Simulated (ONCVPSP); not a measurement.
## What one change does to a pseudopotential (protactinium (Pa), ONCV)

```json
{
  "Element": "Pa (Z = 91)",
  "Generator": "ONCVPSP 4.0.1",
  "Type": "optimised norm-conserving Vanderbilt (ONCV)",
  "Functional": "revPBE",
  "Relativity": "scalar-relativistic",
  "Frozen core": "[Xe] 4f14",
  "Valence charge": "23",
  "Reference configuration": "5d10 5f2 6s2 6p6 6d1 7s1.75 7p0.25",
  "Partial waves": "6s+7s: rc 2.25 bohr, ncon 4, nbas 7, qcut 5.2 1/bohr, 2 projectors; 6p+7p: rc 2.85 bohr, ncon 3, nbas 6, qcut 3.8 1/bohr, 2 projectors; 5d+6d: rc 1.65 bohr, ncon 5, nbas 10, qcut 9.2 1/bohr, 2 projectors; 5f: rc 1.75 bohr, ncon 4, nbas 9, qcut 8.2 1/bohr, 1 projector",
  "Local potential": "polynomial inside 1.25 bohr (lpopt 5, dvloc0 1 Ha)",
  "Core correction": "none"
}
```

Change: all radii scaled by about 1.14 (s 2.56, p 3.26, d 1.88, f 2.00 bohr); local potential polynomial inside 1.42 bohr (lpopt 5, dvloc0 1 Ha).

Cutoffs: the cutoffs (Ha) at which the residual kinetic energy of the hardest occupied pseudo-wave falls to 1 and 0.1 mHa per electron; they do not see the model core or the augmentation charge, which bear on the density cutoff. Errors are all-electron minus pseudo energies relative to the spin-unpolarised reference configuration.

Question: What does the change do?

Answer: The potential gets softer (35 Ha and 41 Ha → 33 Ha and 37 Ha); the bound ghosts move from p, s to s; the lowest positive-energy flag moves from none to p at 32.4 eV. A larger radius leaves more room for a smooth pseudo-wave, so fewer plane waves are needed.

| quantity | base | changed |
| --- | --- | --- |
| cutoff, loose | 35 Ha | 33 Ha |
| cutoff, tight | 41 Ha | 37 Ha |
| loose cutoff by channel | s 10 Ha, p 4.6 Ha, d 35 Ha, f 30 Ha | s 8.6 Ha, p 4.6 Ha, d 33 Ha, f 27 Ha |
| bound ghosts | s, p | s |
| GHOST(+) flags under 300 eV | none | p at 32.4 eV |
| tests with a reliable result | 3 of 4 | 3 of 4 |
| error for 5d10 5f2 6s2 6p6 6d1 7s1 7p0, meV [ΔE 5.77 eV] | -3.2 | -9.3 |
| error for 5d10 5f2 6s2 6p6 6d1 7s0 7p0, meV [ΔE 17.46 eV] | -8.4 | -19 |

 A true bound ghost makes a file unfit for plane-wave use even where its test errors are small: the radial tests pick states by their node count and pass the ghost by.

Time and hardware: of two timed runs behind this, the shorter took 5 s of wall time and the longer 5.7 s, on one thread (processor not recorded).
